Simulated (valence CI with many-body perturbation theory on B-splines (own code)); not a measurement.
# E1 transitions of Rf89+

Level of theory: configuration interaction combined with many-body perturbation theory (CI+MBPT): five valence electrons over a frozen Dirac-Fock core [Ne], radial functions for each j: 11 s, 11 p, 10 d, 8 f, 5 g, 2 h, with the one-electron correlation potential Σ1, the two-electron term Σ2, the three-electron term Σ3, Breit, model QED; selected CI, second order for the rest, scaled by the run's own slope (own B-spline code, finite nucleus).

No measured spectrum was set against this ion. As an estimate, large intervals hold to a few tenths of a per cent, small ones and those within an open d or f shell to about a per cent. Among the levels kept, up to 3600 cm⁻¹ of a level comes from second order outside the variational space, and about a tenth of that is noise between levels of different J, which matters for small intervals.

Lines 51 to 100 of 574 in falling wavelength, among levels below 5241.1 eV, chosen from the strongest by gf and those to the six lowest levels. Wavelengths and rates use the calculated energies. Electric multipoles are in the length gauge, E1 and E2 with the static RPA response of the core. Weak lines are less certain than strong ones. Lines between different terms over intervals too small for the method are left out, as are lines whose strength nearly cancels. Where a level lies close to another of its J and parity, the split of strength between their lines is uncertain. The highest levels of a list are the least certain.

Levels are named by their leading jj configuration (3d3/2^4 stands for four electrons in 3d with j = 3/2), which in mixed levels can hold well under half, so a name can repeat and another be missing. Letters in brackets count levels of one name in rising energy.

| λ vac (Å) | Upper | Lower | A (s⁻¹) | log gf | Branch % |
| --- | --- | --- | --- | --- | --- |
| 35.08 | (3s 3p1/2 3p3/2 3d3/2^2) J=5/2 [e] | (3s^2 3p3/2 3d3/2^2) J=7/2 | 8.05e+10 | -1.05 | 0.0 |
| 34.62 | (3p1/2^2 3p3/2^2 3d3/2) J=7/2 | (3s 3p1/2 3p3/2^2 3d3/2) J=9/2 | 1.71e+11 | -0.61 | 0.4 |
| 34.58 | (3s^2 3p1/2^2 3d3/2) J=3/2 | (3s^2 3p1/2^2 3p3/2) J=3/2 | 2.89e+10 | -1.68 | 100.0 |
| 34.40 | (3s^2 3p1/2 3p3/2 3d3/2) J=1/2 [b] | (3s^2 3p1/2 3p3/2^2) J=3/2 | 1.47e+10 | -2.28 | 0.6 |
| 34.18 | (3s^2 3p1/2 3p3/2 3d3/2) J=3/2 [b] | (3s^2 3p1/2 3p3/2^2) J=3/2 | 8.54e+08 | -3.22 | 0.0 |
| 31.78 | (3p1/2^2 3p3/2^2 3d3/2) J=5/2 | (3s 3p1/2 3p3/2^2 3d3/2) J=7/2 [a] | 8.18e+10 | -1.13 | 0.1 |
| 30.65 | (3s^2 3p1/2 3p3/2 3d3/2) J=1/2 [c] | (3s^2 3p1/2 3p3/2^2) J=1/2 | 9.39e+09 | -2.58 | 0.0 |
| 30.58 | (3s^2 3p1/2 3p3/2 3d3/2) J=5/2 [b] | (3s^2 3p1/2 3p3/2^2) J=5/2 | 8.54e+09 | -2.14 | 0.0 |
| 30.08 | (3s^2 3p1/2 3p3/2 3d3/2) J=3/2 [c] | (3s^2 3p1/2 3p3/2^2) J=1/2 | 3.73e+09 | -2.69 | 0.0 |
| 29.45 | (3s^2 3p1/2 3p3/2 3d3/2) J=5/2 [b] | (3s^2 3p1/2 3p3/2^2) J=3/2 | 1.89e+09 | -2.83 | 0.0 |
| 28.36 | (3s^2 3p1/2 3p3/2 3d3/2) J=3/2 [c] | (3s^2 3p1/2 3p3/2^2) J=5/2 | 1.85e+10 | -2.05 | 0.0 |
| 27.86 | (3s^2 3p1/2 3p3/2 3d3/2) J=1/2 [c] | (3s^2 3p1/2 3p3/2^2) J=3/2 | 2.00e+10 | -2.33 | 0.0 |
| 27.38 | (3s^2 3p1/2 3p3/2 3d3/2) J=3/2 [c] | (3s^2 3p1/2 3p3/2^2) J=3/2 | 2.28e+09 | -2.99 | 0.0 |
| 18.44 | (3s 3p1/2^2 3d5/2^2) J=7/2 | (3s^2 3p1/2 3d3/2 3d5/2) J=5/2 [c] | 4.26e+11 | -0.76 | 11.2 |
| 17.19 | (3s^2 3p1/2 3p3/2 3d5/2) J=3/2 [a] | (3s^2 3p1/2 3p3/2^2) J=1/2 | 1.14e+10 | -2.70 | 0.7 |
| 17.11 | (3s^2 3p1/2 3p3/2 3d5/2) J=7/2 [a] | (3s^2 3p1/2 3p3/2^2) J=5/2 | 5.94e+09 | -2.68 | 13.8 |
| 17.09 | (3s 3p1/2^2 3d5/2^2) J=9/2 | (3s^2 3p1/2 3d3/2 3d5/2) J=7/2 [a] | 1.83e+11 | -1.10 | 5.0 |
| 16.99 | (3s 3p1/2^2 3d3/2 3d5/2) J=7/2 [b] | (3s 3p1/2^2 3p3/2 3d3/2) J=5/2 [b] | 9.30e+11 | -0.49 | 43.7 |
| 16.77 | (3s 3p1/2^2 3d5/2^2) J=5/2 | (3s 3p1/2^2 3p3/2 3d5/2) J=3/2 [b] | 5.44e+11 | -0.86 | 13.3 |
| 16.76 | (3s^2 3p3/2^2 3d5/2) J=1/2 | (3s^2 3p3/2^3) J=3/2 | 8.65e+11 | -1.14 | 71.0 |
| 16.73 | (3s 3p1/2^2 3d5/2^2) J=9/2 | (3s 3p1/2^2 3p3/2 3d5/2) J=7/2 [b] | 3.75e+11 | -0.80 | 10.3 |
| 16.72 | (3s^2 3p1/2 3d5/2^2) J=3/2 | (3s^2 3p1/2 3p3/2 3d5/2) J=1/2 | 9.24e+11 | -0.81 | 20.1 |
| 16.61 | (3s^2 3p1/2 3p3/2 3d5/2) J=3/2 [a] | (3s^2 3p1/2 3p3/2^2) J=5/2 | 1.41e+11 | -1.63 | 8.7 |
| 16.59 | (3s 3p1/2^2 3d5/2^2) J=7/2 | (3s^2 3p1/2 3d3/2 3d5/2) J=5/2 [b] | 1.16e+12 | -0.42 | 30.5 |
| 16.58 | (3s^2 3p1/2 3d5/2^2) J=9/2 | (3s^2 3p1/2 3p3/2 3d5/2) J=7/2 [b] | 2.66e+12 | 0.04 | 71.8 |
| 16.57 | (3s^2 3p3/2 3d3/2 3d5/2) J=3/2 [a] | (3s^2 3p3/2^2 3d3/2) J=1/2 | 5.39e+11 | -1.05 | 0.5 |
| 16.57 | (3s^2 3p1/2 3d5/2^2) J=7/2 | (3s^2 3p1/2 3p3/2 3d5/2) J=5/2 [b] | 2.78e+12 | -0.04 | 64.1 |
| 16.56 | (3s^2 3p1/2 3d5/2^2) J=5/2 | (3s^2 3p1/2 3p3/2 3d5/2) J=3/2 [b] | 1.05e+12 | -0.58 | 24.9 |
| 16.50 | (3s^2 3p3/2 3d3/2 3d5/2) J=9/2 [a] | (3s^2 3p3/2^2 3d3/2) J=7/2 | 3.83e+11 | -0.81 | 0.4 |
| 16.49 | (3s^2 3p1/2 3p3/2 3d5/2) J=5/2 [a] | (3s^2 3p1/2 3p3/2^2) J=5/2 | 8.70e+11 | -0.67 | 63.0 |
| 16.43 | (3s^2 3p1/2 3d3/2 3d5/2) J=7/2 [a] | (3s^2 3p1/2 3p3/2 3d3/2) J=7/2 | 4.08e+11 | -0.88 | 9.4 |
| 16.41 | (3s 3p1/2^2 3p3/2 3d5/2) J=3/2 [a] | (3s^2 3p1/2 3p3/2 3d3/2) J=3/2 [a] | 5.37e+11 | -1.06 | 9.8 |
| 16.41 | (3s^2 3p3/2 3d3/2 3d5/2) J=3/2 [a] | (3s^2 3p3/2^2 3d3/2) J=3/2 [a] | 5.20e+11 | -1.08 | 0.5 |
| 16.38 | (3s 3p1/2^2 3d3/2 3d5/2) J=7/2 [a] | (3s 3p1/2^2 3p3/2 3d3/2) J=7/2 | 2.02e+11 | -1.19 | 10.5 |
| 16.38 | (3s^2 3p1/2 3d3/2 3d5/2) J=5/2 [c] | (3s^2 3p1/2 3p3/2 3d3/2) J=3/2 [c] | 1.87e+12 | -0.35 | 1.3 |
| 16.36 | (3s 3p1/2 3p3/2^2 3d5/2) J=3/2 [b] | (3s 3p1/2 3p3/2^3) J=5/2 | 9.64e+11 | -0.81 | 4.3 |
| 16.36 | (3s^2 3p3/2 3d3/2 3d5/2) J=1/2 [a] | (3s^2 3p3/2^2 3d3/2) J=1/2 | 8.34e+11 | -1.17 | 0.6 |
| 16.35 | (3s 3p1/2 3p3/2^2 3d5/2) J=3/2 [c] | (3s 3p1/2 3p3/2^3) J=3/2 [b] | 3.96e+11 | -1.20 | 2.1 |
| 16.33 | (3s 3p1/2^2 3d5/2^2) J=3/2 | (3s 3p1/2^2 3p3/2 3d5/2) J=3/2 [b] | 5.28e+11 | -1.07 | 12.5 |
| 16.33 | (3s 3p1/2^2 3d3/2 3d5/2) J=3/2 [b] | (3s 3p1/2^2 3p3/2 3d3/2) J=1/2 [b] | 5.12e+11 | -1.09 | 23.5 |
| 16.32 | (3s 3p1/2^2 3d5/2^2) J=9/2 | (3s 3p1/2^2 3p3/2 3d5/2) J=7/2 [a] | 1.92e+12 | -0.12 | 52.4 |
| 16.28 | (3s 3p1/2^2 3d5/2^2) J=7/2 | (3s^2 3p1/2 3d3/2 3d5/2) J=5/2 [a] | 8.04e+11 | -0.59 | 21.1 |
| 16.27 | (3s^2 3p1/2 3p3/2 3d5/2) J=3/2 [a] | (3s^2 3p1/2 3p3/2^2) J=3/2 | 1.23e+12 | -0.71 | 75.9 |
| 16.27 | (3s 3p1/2^2 3d5/2^2) J=3/2 | (3s 3p1/2^2 3p3/2 3d5/2) J=1/2 | 7.86e+11 | -0.90 | 18.6 |
| 16.25 | (3s^2 3p1/2 3d5/2^2) J=5/2 | (3s^2 3p1/2 3p3/2 3d5/2) J=7/2 [b] | 5.46e+11 | -0.89 | 12.9 |
| 16.25 | (3s^2 3p3/2 3d3/2 3d5/2) J=5/2 [a] | (3s^2 3p3/2^2 3d3/2) J=5/2 | 5.42e+11 | -0.89 | 0.6 |
| 16.23 | (3s^2 3p3/2 3d3/2 3d5/2) J=5/2 [b] | (3s^2 3p3/2^2 3d3/2) J=5/2 | 4.69e+11 | -0.95 | 0.4 |
| 16.23 | (3s 3p1/2 3p3/2^2 3d5/2) J=3/2 [c] | (3s 3p1/2 3p3/2^3) J=1/2 | 5.71e+11 | -1.04 | 3.0 |
| 16.23 | (3s^2 3p3/2 3d3/2 3d5/2) J=5/2 [c] | (3s^2 3p3/2^2 3d3/2) J=3/2 [b] | 2.77e+11 | -1.18 | 0.2 |
| 16.18 | (3s 3p1/2^2 3d3/2 3d5/2) J=5/2 [b] | (3s 3p1/2^2 3p3/2 3d3/2) J=3/2 [b] | 8.78e+11 | -0.68 | 41.5 |

Cost: a run of the calculation behind this needed 2.4 min (wall time) on one thread of Arm Neoverse V2. The host was shared with other jobs.
